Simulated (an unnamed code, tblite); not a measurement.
Removing and adding an electron: the cluster BeC4. The state is a singlet with charge 0. Geometry: PBE0-D4/def2-TZVP. The unnamed code, gas phase; energy differences of separate SCF runs; the oxidised species was run as a doublet alone; the reduced species was run as a doublet alone.

```tsv
atom	x (Å)	y (Å)	z (Å)
Be1	0.1780	0.8454	0.3296
C2	-0.8318	0.8322	-1.1077
C3	0.2552	-0.8946	0.2821
C4	0.9110	-0.4558	1.2545
C5	-0.5125	-0.3272	-0.7585
```

The xTB rows come from tblite. Correlated methods freeze 4 core orbitals. The structure comes from a short search, and lower isomers may exist.

```csv
level,−HOMO (eV),vertical IE (eV),−LUMO (eV),vertical EA (eV),HOMO–LUMO gap (eV),IE − EA (eV),remarks
GFN1-xTB,10.56,14.27,8.86,5.28,1.69,8.99,–
PBE-D4/def2-TZVP,6.93,10.10,4.37,–,2.56,–,–
r2SCAN-D4/def2-TZVP,7.09,10.02,4.19,–,2.90,–,spin-contaminated (⟨S²⟩ 0.87) (+1 doublet)
r2SCAN-D4/def2-TZVPD,7.10,–,4.20,1.85,2.90,–,HOMO above zero (-1 doublet)
MP2/def2-TZVPD,–,–,–,1.57,–,–,restricted SCF unstable (singlet)
CCSD/def2-TZVPD,–,–,–,1.61,–,–,"large T1 (0.024) (singlet), restricted SCF unstable (singlet)"
CCSD(T)/def2-TZVPP,–,10.29,–,–,–,–,"large T1 (0.024) (singlet), restricted SCF unstable (singlet), spin-contaminated (⟨S²⟩ 1.19) (+1 doublet)"
```

Q: Estimate the rows for GFN2-xTB, PBE-D4/def2-TZVPD, PBE0-D4/def2-TZVP, PBE0-D4/def2-TZVPD, CCSD/def2-TZVPP, CCSD(T)/def2-TZVPD.

A: 
```tsv
level	−HOMO (eV)	vertical IE (eV)	−LUMO (eV)	vertical EA (eV)	HOMO–LUMO gap (eV)	IE − EA (eV)	remarks
GFN2-xTB	9.87	14.38	8.48	4.24	1.39	10.14	–
PBE-D4/def2-TZVPD	6.95	–	4.39	1.77	2.56	–	HOMO above zero (-1 doublet)
PBE0-D4/def2-TZVP	7.97	10.13	3.63	–	4.34	–	spin-contaminated (⟨S²⟩ 0.88) (+1 doublet)
PBE0-D4/def2-TZVPD	7.99	–	3.64	1.86	4.34	–	HOMO above zero (-1 doublet)
CCSD/def2-TZVPP	–	10.23	–	–	–	–	large T1 (0.024) (singlet), restricted SCF unstable (singlet), spin-contaminated (⟨S²⟩ 1.19) (+1 doublet)
CCSD(T)/def2-TZVPD	–	–	–	1.58	–	–	large T1 (0.024) (singlet), restricted SCF unstable (singlet)
```

Run but left out: HF/def2-TZVPP, HF/def2-TZVPD (singlet: restricted singlet, unstable towards broken spin symmetry); MP2/def2-TZVPP (charge +1 doublet: ⟨S²⟩ 1.19, where a pure state has 0.75).   A HOMO above zero means that the electron is unbound at that level or that self-interaction error raises the level; the energy of removing that electron tells which. Raw xTB energy differences between charge states are shifted by several eV; the methods need an empirical correction for them.

Cost: timed runs behind this (inputs of 5 atoms), wall time on Arm Neoverse V1. For example: PBE0-D4/def2-TZVPD single point in the unnamed code (2 runs), 1.3 to 2.5 s each on 4 threads; PBE-D4/def2-TZVP single point in the unnamed code (2 runs), 0.8 to 3 s each on 4 threads; r2SCAN-D4/def2-TZVPD single point in the unnamed code (2 runs), 2.1 to 3.9 s each on 4 threads; r2SCAN-D4/def2-TZVP single point in the unnamed code (2 runs), 1.7 to 7 s each on 4 threads; CCSD(T)/def2-TZVPD single point in the unnamed code (2 runs), 17 s to 4.6 min each on 4 threads. The hosts were shared, so the times are rough. The unnamed code was a development build.
